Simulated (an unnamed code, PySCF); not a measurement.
CH5AlOS2, singlet, at a GFN2-xTB geometry (such geometries of metal compounds can be far from the true shape). Base run: CASSCF(4,4)/6-31G (PySCF).

Input for PySCF:
```python
from pyscf import gto, scf, mcscf
import numpy

mol = gto.Mole()
mol.atom = '''
    Al    0.012897    0.070250    0.003651
    O    -0.504749   -1.384342   -0.555750
    C    -0.990878   -2.565706   -1.129622
    H    -1.743840   -2.330402   -1.883470
    H    -0.170060   -3.109132   -1.601213
    H    -1.440317   -3.192329   -0.356284
    S     1.020701    0.125405    1.959722
    H     0.900853   -1.186090    2.099787
    S    -0.273713    1.919362   -1.139597
    H     0.317172    2.657401   -0.204561
'''
mol.basis = '6-31g'
mol.charge = 0
mol.spin = 0
mol.verbose = 4
mol.build()

mf = scf.RHF(mol)
mf.kernel()
mc = mcscf.CASSCF(mf, 4, 4)
mc.fix_spin_(ss=0.0)
mc.kernel()
occ = numpy.linalg.eigvalsh(mc.fcisolver.make_rdm1(mc.ci, mc.ncas, mc.nelecas))[::-1]
ss = mc.fcisolver.spin_square(mc.ci, mc.ncas, mc.nelecas)[0]
print('natural occupations', occ.round(4), ' <S^2>', round(ss, 4))
```

Programs used: unnamed code, PySCF; a row that names a program was run with it.

The base run was repeated with changes; each row names its change, and settings that it needs were set with it.

```
change                                                ΔE vs base (mEh)       natural occupations  <S^2> of the state
----------------------------------------------------  ----------------  ------------------------  ------------------
base                                                             0.000       1.98 1.98 0.02 0.01                0.00
fix_spin_ = off                                                  0.000       1.98 1.98 0.02 0.01                0.00
start = MP2 natural orbitals                                   -28.940       1.98 1.98 0.02 0.02                0.00
active space = 8 electrons, 8 orbitals                             ___                       ___                0.00
orbitals = fixed (CASCI)                                           ___                       ___                0.00
active space = 6 electrons, 5 orbitals                          -3.838  2.00 1.99 1.98 0.02 0.01                0.00
active space = 6 electrons, 4 orbitals                             ___                       ___                0.00
code = unnamed; correction = SC-NEVPT2, all electrons            -339.0                         -                   -
correction = SC-NEVPT2                                          -339.0       1.98 1.98 0.02 0.01                0.00
solver = newton                                                  0.000       1.98 1.98 0.02 0.01                0.00
code = unnamed                                                  -28.914                         -                   -
```

Q: Some entries are withheld; supply them.

A: 
- active space = 8 electrons, 8 orbitals, ΔE vs base (mEh): -23.241
- active space = 8 electrons, 8 orbitals, natural occupations: 1.99 1.99 1.98 1.98 0.03 0.02 0.01 0.01
- orbitals = fixed (CASCI), ΔE vs base (mEh): 16.229
- orbitals = fixed (CASCI), natural occupations: 2.00 2.00 0.00 0.00
- active space = 6 electrons, 4 orbitals, ΔE vs base (mEh): 7.827
- active space = 6 electrons, 4 orbitals, natural occupations: 2.00 2.00 1.98 0.02

Active orbitals are taken around the Fermi level unless the row says otherwise; CASSCF can end in different local minima, and two programs can end on different orbitals. State-averaged rows give the lowest state.

The unnamed code warned in this series: other orbitals give a lower active-space energy.
